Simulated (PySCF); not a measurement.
**Vertical ionisation of several complexes**

Computed with PySCF 2.14.0, PBE0, def2-SVP on the ligands and scalar-relativistic core potentials on the metal (def2; Stuttgart 1997 for actinides; CRENBL for Ra), no spin-orbit coupling, vacuum. One electron is taken off at the relaxed geometry; the lower of the one or two spin states computed is given. Charges are Mulliken's.

```json
{"compound": "Hg(BH4)2", "state": "singlet", "point group": "C2", "M–first ligand (Å)": "1.815", "ionisation energy (eV)": "10.93", "−ε(HOMO) (eV)": "8.97", "state after": "doublet", "change of charge on M (e)": "0.17", "spin on M after (e)": "-0.01"}
{"compound": "HgCl2", "state": "singlet", "point group": "D∞h", "M–first ligand (Å)": "2.282", "ionisation energy (eV)": "11.02", "−ε(HOMO) (eV)": "8.72", "state after": "doublet", "change of charge on M (e)": "0.24", "spin on M after (e)": "-0.01"}
{"compound": "TlI3(H2O)", "state": "singlet", "point group": "Cs", "M–first ligand (Å)": "2.741", "ionisation energy (eV)": "9.17", "−ε(HOMO) (eV)": "7.53", "state after": "doublet", "change of charge on M (e)": "0.00", "spin on M after (e)": "-0.07"}
{"compound": "LrOCl", "state": "singlet", "point group": "Cs", "M–first ligand (Å)": "1.832", "ionisation energy (eV)": "9.06", "−ε(HOMO) (eV)": "7.06", "state after": "doublet", "change of charge on M (e)": "0.57", "spin on M after (e)": "-0.02"}
{"compound": "Cm(OH)3", "state": "octet", "point group": "C3v", "M–first ligand (Å)": "2.085", "ionisation energy (eV)": "9.13", "−ε(HOMO) (eV)": "7.02", "state after": "septet", "change of charge on M (e)": "0.44", "spin on M after (e)": "6.98"}
```

(1) What follows for compound LaF3(NH3), state singlet, point group C3v, M–first ligand (Å) 2.162?

One start shape was tried for each compound. Distances are means of the shortest metal–ligand contacts. Open shells may have lower solutions than those found. Unstable modes were found for Hg(BH4)2, TlI3(H2O).

Results:

(1) ionisation energy (eV): 11.16, −ε(HOMO) (eV): 8.93, state after: doublet, change of charge on M (e): 0.30, spin on M after (e): -0.05.

Run times: 18 timed runs behind this (inputs of 3 to 11 atoms) needed 0.8 s to 4.7 min of wall time each (median 8.8 s), on 2 to 4 threads of various AMD EPYC, Arm Neoverse and Intel Xeon processors. The hosts were shared, so the times are rough.
